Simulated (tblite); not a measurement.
Species: C2H8BF2NSi.
Numbering: `[CH3:1][N:2]([CH3:3])[SiH2:4][B:5]([F:6])[F:7]` (hydrogens: H8, H9, H10 on C1; H11, H12, H13 on C3; H14, H15 on Si4)

Computed with GFN2-xTB (tblite), gas phase: L-BFGS steps from a force-field or distance-geometry start until the largest atomic force falls under 0.01 eV/Å.

The end geometry, which sets the zero of energy:
```
atom  x, y, z in Å
C1     -0.5657    0.9205    1.0402
N2     -0.4735   -0.2095    0.1458
C3     -1.7473   -0.8572   -0.0470
Si4     0.8085   -0.4363   -0.9806
B5      2.4364    0.4228   -0.2572
F6      3.1764    1.2736   -0.9483
F7      2.9599    0.1896    0.9335
H8     -1.2257    1.7005    0.6424
H9      0.4199    1.3520    1.2033
H10    -0.9687    0.5956    2.0041
H11    -1.6131   -1.7368   -0.6682
H12    -2.1617   -1.1626    0.9172
H13    -2.4691   -0.1936   -0.5360
H14     0.9202   -1.8995   -1.1246
H15     0.4990    0.0491   -2.3465
```

**Question.** These geometries come from the run, each turned onto the end geometry. Order them by energy, lowest first.
A.
```
atom  x, y, z in Å
C1     -0.8201    1.1983    0.7848
N2     -0.3565   -0.1410    0.4460
C3     -1.3769   -1.1600    0.2999
Si4     0.6977   -0.0823   -0.9476
B5      2.4903   -0.0541   -0.3069
F6      3.3398    0.9074   -0.6227
F7      2.9864   -0.9470    0.5304
H8     -1.0886    1.7413   -0.1221
H9     -0.0088    1.7469    1.2653
H10    -1.6823    1.1914    1.4433
H11    -0.8754   -2.0536   -0.0637
H12    -1.8793   -1.4135    1.2315
H13    -2.1132   -0.8534   -0.4422
H14     0.3499   -1.2156   -1.8158
H15     0.3325    1.1435   -1.7020
```
B.
```
atom  x, y, z in Å
C1     -0.5602    0.9918    0.8975
N2     -0.4757   -0.1948    0.0816
C3     -1.7152   -0.9315    0.0558
Si4     0.7992   -0.3947   -1.0604
B5      2.4225    0.3107   -0.1625
F6      3.1710    1.3041   -0.6122
F7      2.8425   -0.1089    1.0143
H8     -1.3498    1.6606    0.5335
H9      0.3846    1.5329    0.8659
H10    -0.7603    0.7245    1.9410
H11    -1.5657   -1.8536   -0.4992
H12    -2.0274   -1.1720    1.0795
H13    -2.5169   -0.3555   -0.4244
H14     0.7719   -1.8246   -1.3978
H15     0.5751    0.3192   -2.3346
```
C.
```
atom  x, y, z in Å
C1     -0.5481    0.9828    0.9283
N2     -0.4563   -0.1979    0.1015
C3     -1.7005   -0.9238    0.0435
Si4     0.7839   -0.3735   -1.0810
B5      2.3947    0.3418   -0.1751
F6      3.1698    1.3015   -0.6518
F7      2.8236   -0.0796    1.0023
H8     -1.2718    1.7016    0.5258
H9      0.4244    1.4692    0.9880
H10    -0.8665    0.7093    1.9389
H11    -1.5529   -1.8519   -0.5003
H12    -2.0365   -1.1573    1.0570
H13    -2.4877   -0.3458   -0.4529
H14     0.8095   -1.8177   -1.3483
H15     0.5099    0.2495   -2.3979
```
D.
```
atom  x, y, z in Å
C1     -0.8145    1.1437    0.8338
N2     -0.4971   -0.0694    0.1285
C3     -1.5681   -1.0292    0.1696
Si4     0.7874   -0.1434   -1.0145
B5      2.5646    0.1052   -0.1720
F6      3.4776    0.9735   -0.5740
F7      3.0611   -0.7339    0.7200
H8     -1.6689    1.6543    0.3747
H9      0.0451    1.8075    0.8093
H10    -1.0793    0.9137    1.8698
H11    -1.2311   -1.9318   -0.3289
H12    -1.8266   -1.2474    1.2121
H13    -2.4726   -0.6638   -0.3327
H14     0.6725   -1.5162   -1.5402
H15     0.5455    0.7454   -2.1774
```
E.
```
atom  x, y, z in Å
C1     -0.8128    1.1796    0.7765
N2     -0.3473   -0.1415    0.5200
C3     -1.3510   -1.1357    0.3206
Si4     0.6674   -0.0689   -0.9643
B5      2.4948   -0.0763   -0.3226
F6      3.3296    1.0474   -0.7172
F7      2.9327   -1.0745    0.6176
H8     -1.0415    1.7261   -0.1711
H9      0.0155    1.7653    1.2452
H10    -1.7181    1.2143    1.4518
H11    -0.8528   -2.0499   -0.0752
H12    -1.8923   -1.4516    1.2398
H13    -2.1000   -0.8478   -0.4658
H14     0.3454   -1.2353   -1.7960
H15     0.3259    1.1569   -1.6812
```

**Answer.** C (0.021 eV), B (0.037 eV), D (0.105 eV), A (0.522 eV), E (1.426 eV).

In the order of the answer:

| step | E above end (eV) | largest force (eV/Å) | rms force component (eV/Å) | rms distance from end (Å) | rms bond change (Å) | bond most changed (Å) |
| --- | --- | --- | --- | --- | --- | --- |
| 84 | 0.021 | 0.07 | 0.020 | 0.196 | 0.002 | Si4–H14 -0.006 |
| 74 | 0.037 | 0.17 | 0.056 | 0.238 | 0.003 | Si4–B5 +0.007 |
| 40 | 0.105 | 0.19 | 0.061 | 0.535 | 0.002 | C1–N2 -0.005 |
| 4 | 0.522 | 1.02 | 0.240 | 0.801 | 0.022 | Si4–B5 -0.074 |
| 0 | 1.426 | 3.64 | 1.040 | 0.818 | 0.057 | B5–F6 +0.132 |

The cost below is that of the whole relaxation. The run took 3.1 s wall, 2.6 s CPU on one thread, AMD EPYC (x86_64), shared host with 64 logical CPUs at a one-minute load of 60.
